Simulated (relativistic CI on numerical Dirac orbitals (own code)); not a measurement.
## Ts⁸⁶⁺: q coefficients and field-shift factors

Method of calculation: Dirac-Coulomb-Breit CI, KLI orbitals optimised for each configuration, derivatives by finite differences, unscaled Slater integrals, QED left out (own radial code, finite nucleus).

Configurations in the expansion (outside the closed core [Ar] 3d10): 4s2.4p, 4s2.4d, 4s.4p2, 4s2.4f, 4p3, 4s.4p.4d, 4s.4p.4f, 4p.4d2. Levels of other configurations are missing.

With x = (α/α₀)² − 1 an excitation energy changes as ω = ω₀ + qx; K = 2q/ω₀ is the relative enhancement. Terms are leading LS components, so labels can repeat. The field-shift factor is F = δν/δ⟨r²⟩ for the transition from the lowest level.

Lowest level 4s2.4p 2P°_1/2.

```csv
Level,ω₀ (cm⁻¹),q (cm⁻¹),K,F (GHz/fm²)
4s.4p2 4P_1/2,1849862,-121600,-0.131,-145000
4s2.4p 2P°_3/2,10177743,1.922e+07,3.78,-55300
4s.4p2 4P_3/2,11784887,1.906e+07,3.23,-198000
4s.4p2 2D_5/2,11931756,1.907e+07,3.2,-198000
4s.4p2 2D_3/2,12107783,1.902e+07,3.14,-192000
4s.4p2 2P_1/2,12135484,1.899e+07,3.13,-198000
4s2.4d 2D_3/2,12871307,1.943e+07,3.02,-59900
4p3 2P°_3/2,13933504,1.898e+07,2.72,-333000
4s.4p.4d 4F°_3/2,14317054,1.93e+07,2.7,-201000
4s.4p.4d 2F°_5/2,14463888,1.934e+07,2.67,-198000
4s2.4d 2D_5/2,14566521,2.135e+07,2.93,-53400
4s.4p.4d 4D°_1/2,14673144,1.932e+07,2.63,-198000
4s.4p.4d 2P°_3/2,14717873,1.929e+07,2.62,-202000
4s.4p.4d 4P°_5/2,16166477,2.117e+07,2.62,-197000
4s.4p.4d 2F°_7/2,16288611,2.12e+07,2.6,-196000
4s.4p.4d 2F°_5/2,16378156,2.119e+07,2.59,-197000
4s.4p.4d 2P°_3/2,16399984,2.119e+07,2.58,-199000
4s2.4f 2F°_5/2,17192087,2.132e+07,2.48,-52600
4s2.4f 2F°_7/2,17757127,2.183e+07,2.46,-52900
4s.4p.4f 4G_5/2,18762262,2.108e+07,2.25,-196000
4s.4p.4f 2G_7/2,18899996,2.112e+07,2.24,-196000
4s.4p.4f 2D_5/2,18973228,2.117e+07,2.23,-196000
4s.4p.4f 4F_3/2,18976954,2.117e+07,2.23,-196000
```

At this charge energies of transitions that change n are usually good to better than 1 %, and those within a shell (Δn = 0) to a few per cent.
